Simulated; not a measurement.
Born–Oppenheimer molecular dynamics of BClFH₂N (6 atoms, charge 0, multiplicity 1). It starts from a relaxed structure.

Theory: RKS PBE/def2-SVP.

```json
{"ensemble": "NVE (velocity Verlet)", "time step": "0.5 fs", "steps asked": "100", "starting velocities drawn for": "300 K", "seed": "168423"}
```

Frames 0.5 fs apart, positions in Å.

Velocities at 10 fs (Å/ps):

```
B -0.73 -1.33 3.82
F -0.25 0.93 -2.55
Cl -0.41 0.05 0.13
N 0.79 -1.84 -1.27
H 12.51 12.56 14.01
H 3.49 8.15 6.12
```

```xyz
6
Properties=species:S:1:pos:R:3 time_fs=10 energy_less_start_eV=0.101 T=104
B -0.008 -0.021 -0.083
F -0.008 -0.430 1.206
Cl 1.453 0.428 -0.847
N -1.238 -0.028 -0.745
H -2.098 -0.059 -0.200
H -1.372 0.419 -1.648
6
Properties=species:S:1:pos:R:3 time_fs=10.5 energy_less_start_eV=0.101 T=106
B -0.009 -0.022 -0.081
F -0.008 -0.430 1.204
Cl 1.453 0.428 -0.847
N -1.237 -0.029 -0.746
H -2.092 -0.053 -0.193
H -1.370 0.423 -1.645
6
Properties=species:S:1:pos:R:3 time_fs=11 energy_less_start_eV=0.100 T=107
B -0.009 -0.023 -0.079
F -0.008 -0.429 1.203
Cl 1.453 0.429 -0.847
N -1.237 -0.029 -0.746
H -2.086 -0.048 -0.186
H -1.368 0.427 -1.643
6
Properties=species:S:1:pos:R:3 time_fs=11.5 energy_less_start_eV=0.099 T=109
B -0.011 -0.024 -0.076
F -0.008 -0.429 1.202
Cl 1.453 0.429 -0.847
N -1.237 -0.030 -0.747
H -2.081 -0.043 -0.178
H -1.366 0.431 -1.641
6
Properties=species:S:1:pos:R:3 time_fs=12 energy_less_start_eV=0.099 T=110
B -0.012 -0.025 -0.074
F -0.008 -0.428 1.201
Cl 1.453 0.429 -0.847
N -1.236 -0.031 -0.748
H -2.076 -0.038 -0.171
H -1.364 0.435 -1.640
6
Properties=species:S:1:pos:R:3 time_fs=12.5 energy_less_start_eV=0.099 T=110
B -0.013 -0.026 -0.071
F -0.008 -0.428 1.199
Cl 1.453 0.429 -0.847
N -1.236 -0.032 -0.748
H -2.072 -0.034 -0.164
H -1.362 0.439 -1.640
6
Properties=species:S:1:pos:R:3 time_fs=13 energy_less_start_eV=0.099 T=108
B -0.015 -0.028 -0.068
F -0.008 -0.427 1.198
Cl 1.453 0.429 -0.847
N -1.236 -0.032 -0.749
H -2.068 -0.030 -0.157
H -1.360 0.443 -1.639
6
Properties=species:S:1:pos:R:3 time_fs=13.5 energy_less_start_eV=0.101 T=105
B -0.017 -0.029 -0.066
F -0.008 -0.427 1.197
Cl 1.454 0.429 -0.847
N -1.236 -0.033 -0.750
H -2.065 -0.027 -0.150
H -1.358 0.447 -1.640
6
Properties=species:S:1:pos:R:3 time_fs=14 energy_less_start_eV=0.104 T=100
B -0.019 -0.030 -0.063
F -0.008 -0.426 1.196
Cl 1.454 0.429 -0.848
N -1.236 -0.033 -0.750
H -2.062 -0.024 -0.144
H -1.356 0.450 -1.640
6
Properties=species:S:1:pos:R:3 time_fs=14.5 energy_less_start_eV=0.107 T=94
B -0.021 -0.032 -0.060
F -0.008 -0.426 1.196
Cl 1.455 0.430 -0.848
N -1.236 -0.034 -0.751
H -2.059 -0.022 -0.138
H -1.354 0.454 -1.640
6
Properties=species:S:1:pos:R:3 time_fs=15 energy_less_start_eV=0.111 T=86
B -0.024 -0.033 -0.058
F -0.008 -0.426 1.195
Cl 1.455 0.430 -0.848
N -1.237 -0.034 -0.752
H -2.057 -0.019 -0.134
H -1.353 0.457 -1.641
6
Properties=species:S:1:pos:R:3 time_fs=15.5 energy_less_start_eV=0.114 T=79
B -0.026 -0.035 -0.056
F -0.008 -0.425 1.195
Cl 1.456 0.430 -0.849
N -1.237 -0.034 -0.752
H -2.055 -0.018 -0.130
H -1.351 0.460 -1.641
```

Of the whole run (50 fs, mean temperature of the second half 165 K): The conserved energy stayed within 0.034 meV per atom of its start (net change 0.027 meV per atom), so the integration is sound. A run of 0.05 ps of so small a system gives no equilibrium averages.

Time of the run: 4.4 min on 1 thread of AMD EPYC 7R43 64-Core Processor (Zen 3), on a shared host, peak memory 0.13 GiB.
